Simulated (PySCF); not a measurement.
C3H6F2GeSi.
Structure used (PBE0-D3(BJ)/def2-SVP), in Å, numbered top down from 1:
```
atom  x, y, z in Å
F1    -2.2778   -1.8044   -0.2293
C2    -2.4386   -0.7788    0.6448
F3    -3.7718   -0.5498    0.7889
Si4   -1.6044    0.8067   -0.0525
C5     0.2000    0.5199   -0.1355
C6     1.4042    0.3040   -0.1673
Ge7    3.2788   -0.0365   -0.2170
H8    -2.0415   -1.1027    1.6253
H9    -1.9013    1.9389    0.8696
H10   -2.1640    1.0667   -1.4066
H11    3.7483    0.0288   -1.6765
H12    3.5312   -1.4330    0.3677
H13    3.9892    1.0333    0.6238
```

Level: CAM-B3LYP/def2-SVPD in PySCF, non-relativistic, on one gas-phase PBE0-D3(BJ)/def2-SVP geometry that isn't relaxed in the solvent. The solvent is an IEF-PCM continuum (cavity from Bondi-type radii × 1.2). The model holds no explicit solvent molecules, cavitation or dispersion. Spin–orbit coupling is left out although an atom past zinc is present.

Gas phase at CAM-B3LYP/def2-SVPD: HOMO -9.56 eV, LUMO 0.25 eV, dipole 2.62 D.

**Question.** What does the continuum do to the energy, the frontier levels and the dipole at CAM-B3LYP/def2-SVPD in methanol and acetonitrile?

**Answer.** 
| solvent | ε | E(solvent) − E(gas) (kJ/mol) | polarisation term (kJ/mol) | distortion of the solute (kJ/mol) | HOMO (eV) | LUMO (eV) | dipole (D) |
| --- | --- | --- | --- | --- | --- | --- | --- |
| methanol | 32.61 | -14.90 | -16.96 | 2.06 | -9.50 | 0.37 | 3.17 |
| acetonitrile | 35.69 | -14.96 | -17.05 | 2.09 | -9.50 | 0.37 | 3.17 |

The polarisation term is half the interaction of the solute with the surface charges that it induces; the rest is the cost of distorting the solute's density. The sum is the electrostatic part of solvation alone. From methanol to acetonitrile the lowering changes by a factor 1.00, Onsager's factor (ε − 1)/(2ε + 1) by 1.00 and ε itself by 1.1.

**Question.** Which radius a makes the point-dipole formula ΔE = −[(ε − 1)/(2ε + 1)]·μ²/a³ give the value in acetonitrile, with the gas-phase dipole?

**Answer.** μ = 1.032 au and |ΔE| = 0.00570 Eh give a = 2.37 Å; the farthest nucleus lies 4.16 Å from the centroid of the nuclei, so such a sphere wouldn't even hold the nuclei. The formula assumes a rigid point dipole at the centre of a sphere.

**Question.** Give the dipole vector in the frame of the coordinates (D, pointing from negative to positive charge), gas and acetonitrile.

**Answer.** Gas (2.35, 0.92, 0.71), solvent (2.79, 1.10, 1.04). Its length changes by +21 % and its direction by 3°.

**Question.** How does the static polarisability (CAM-B3LYP/def2-SVPD, frozen core, with the continuum's full static response) change?

**Answer.** 
```tsv
medium	isotropic (au)	principal values (au)	⟨r²⟩ of the electrons (bohr²)
gas	96.5	77.0, 81.0, 131.6	2720.2
methanol	125.0	105.3, 107.9, 162.0	2719.8
acetonitrile	125.2	105.5, 108.0, 162.1	2719.8
```

The isotropic value in acetonitrile is 1.30 times the gas-phase one; no cavity-field correction is applied. ⟨r²⟩ is taken about the centre of nuclear charge.

Cost: 3 timed runs behind this (TDDFT CAM-B3LYP/def2-SVPD; inputs of 13 atoms) took 1.8 to 2.3 min of wall time each, on one thread (processor not recorded).
